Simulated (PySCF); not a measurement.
The same groups moved round the core (silole methyl). Isolated molecules, 0 K electronic values unless said otherwise. Strings in code marks are SMILES.

Calculation: PBE-D3(BJ)/def2-TZVP // PBE0-D3(BJ)/def2-TZVP (PySCF 2.14.0). All candidates: neutral, multiplicity 1. 

```json
{
  "LUMO": "-2.26 eV",
  "dipole_moment": "1.20 D",
  "HOMO": "-5.67 eV"
}
```

Question: Identify which member has these values.
A. `C[SiH]1C=CC=C1`
B. `CC1=CC=C[SiH2]1`
C. `CC1=C[SiH2]C=C1`

Answer: C, `CC1=C[SiH2]C=C1`. The others give `CC1=CC=C[SiH2]1`: -2.28 eV, 0.69 D, -5.53 eV; `C[SiH]1C=CC=C1`: -2.32 eV, 0.63 D, -5.68 eV
